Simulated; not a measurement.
All-electron atom: Pm+ in [Xe] 4f5 6s0.5 5f0.5 (fractional occupations, a model configuration). Calculated with a radial shooting solver on a logarithmic mesh with Libxc functionals: scalar-relativistic Kohn-Sham, PBE, spin-polarised, spherical densities, finite nucleus; open shells are filled with parallel spins first (spin-orbit coupling, left out, can overturn this in heavy ions); Fermi nuclear charge, rms radius 4.962 fm.

Local quantities along the radius. ELF = 1/(1 + alpha^2) is the electron localisation function; alpha = (tau - tau_W)/tau_unif compares the Pauli kinetic energy density with that of the uniform gas (summed over spins). tau is taken from the large components.

```
   r/bohr * ELF (the largest magnitude, 0.999, reaches the edge; | marks zero)
0.0008246 |                                                      *
 0.001154 |                                                      *
 0.001615 |                                                      *
  0.00226 |                                                      *
 0.003137 |                                                      *
 0.004389 |                                                      *
 0.006142 |                                                      *
 0.008595 |                                                      *
  0.01203 |                                                     *
  0.01683 |                                                *
  0.02336 |                                *
  0.03269 |                 *
  0.04575 |                         *
  0.06402 |                                       *
  0.08958 |                                   *
   0.1254 |                  *
    0.174 |                              *
   0.2435 |                                        *
   0.3408 |              *
   0.4768 |                           *
   0.6673 |                                       *
   0.9337 |                   *
    1.307 |                        *
    1.814 |                                   *
    2.538 |               *
    3.552 |   *
     4.97 | *
    6.955 *
    9.732 |*
    13.51 *
    18.91 *
```

On this mesh the ELF has minima near r = 0.033, 0.13, 0.40, 1.1 bohr, which separate the shells, and maxima near 0.076 (0.74), 0.24 (0.74), 0.56 (0.72), 1.8 (0.66).

Self-consistent cycle (total energy in hartree, residual of the potential): 1: -10018.50037, 4e+00; 2: -10019.55288, 2e+00; 3: -10019.77651, 6e-01; 4: -10019.77881, 1e-01; 5: -10019.78273, 6e-02; 6: -10019.78458, 2e-02; 7: -10019.78470, 9e-03; 8: -10019.78471, 4e-03; 9: -10019.78471, 1e-03; 10: -10019.78471, 2e-04; 11: -10019.78471, 8e-05; 12: -10019.78471, 6e-06; 13: -10019.78471, 4e-06; 14: -10019.78471, 3e-06; 15: -10019.78471, 2e-07; 16: -10019.78471, 1e-07; 17: -10019.78471, 6e-08; 18: -10019.78471, 2e-08; 19: -10019.78471, 5e-09.

Run time: the calculation behind this took 0.43 s on one thread (processor not recorded).
